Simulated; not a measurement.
A nudged elastic band was laid between two geometries of AsH$_{7}$SSi$_{2}$ (11 atoms, charge 0, multiplicity 1).

These are results of RKS PBE0-D4/def2-SVP, not measurements.

```
movable images  : 9
climbing image  : yes
spring          : 5.0 eV/Å²
optimiser       : quadratic models (default)
start path      : through a guess of the saddle point
force threshold : 0.03 eV/Å
iteration limit : 45
end points      : relaxed
```

First end point:

```xyz
11
Properties=species:S:1:pos:R:3
Si -1.109 1.341 -0.281
Si -0.058 -0.569 0.572
S 1.108 0.100 2.259
As 1.385 -1.586 -1.020
H -1.948 0.940 -1.453
H -1.976 2.007 0.738
H -0.057 2.300 -0.739
H -1.064 -1.598 0.986
H 1.627 -1.115 2.546
H 1.874 -0.227 -1.512
H 0.283 -1.650 -2.076
```

Last end point:

```xyz
11
Properties=species:S:1:pos:R:3
Si -1.361 1.422 -0.252
Si -0.161 -0.487 0.384
S 1.211 0.190 1.906
As 0.851 -1.431 -1.548
H -2.415 1.033 -1.238
H -2.004 2.064 0.935
H -0.427 2.396 -0.895
H -1.091 -1.528 0.927
H 1.818 -1.006 2.076
H 1.720 -2.365 -0.709
H 1.924 -0.346 -1.566
```

Task: Which bonds break or form, and what moves?

Result: No bond is made or broken. The dihedral Si1–Si2–As4–H11 goes from -53 to 76°.

Task: What energy profile does the band end with?

Result: The forces met the threshold. The highest image is number 5 of 0 to 10, 1.5 kcal/mol above the first end and 1.4 kcal/mol above the last; the last end lies 0.1 kcal/mol above the first. A vibrational analysis at the climbing image gives one clearly imaginary mode, 117i cm⁻¹: a first-order saddle point.

| image | path coordinate (Å) | energy (kcal/mol) | dihedral Si1–Si2–As4–H11 (°) |
| --- | --- | --- | --- |
| 0 | 0.00 | 0.0 | -53 |
| 1 | 0.40 | 0.1 | -41 |
| 2 | 0.80 | 0.5 | -28 |
| 3 | 1.20 | 1.0 | -14 |
| 4 | 1.59 | 1.4 | -1 |
| 5 | 1.99 | 1.5 | 13 |
| 6 | 2.44 | 1.4 | 27 |
| 7 | 2.89 | 1.0 | 42 |
| 8 | 3.33 | 0.5 | 55 |
| 9 | 3.78 | 0.2 | 67 |
| 10 | 4.22 | 0.1 | 76 |

Task: What is the geometry of the highest image?

Result: 
```xyz
11
Properties=species:S:1:pos:R:3
Si -1.227 1.322 -0.290
Si -0.122 -0.573 0.525
S 1.257 0.153 2.019
As 0.932 -1.743 -1.280
H -2.144 0.900 -1.394
H -2.019 2.008 0.776
H -0.208 2.266 -0.842
H -1.092 -1.516 1.165
H 1.647 -1.071 2.443
H 2.302 -1.227 -0.858
H 0.739 -0.575 -2.244
```

Task: What are the harmonic wavenumbers there?

Result: 117i, 85, 105, 116, 134, 181, 316, 434, 477, 493, 535, 597, 646, 692, 759, 793, 868, 929, 932, 995, 2205, 2211, 2222, 2233, 2235, 2239, 2706 cm⁻¹.

The band took 15 iterations and roughly 17 core-minutes.

Run time: 8.9 min on 2 threads of Arm Neoverse V1 (shared host), peak memory 0.34 GiB.
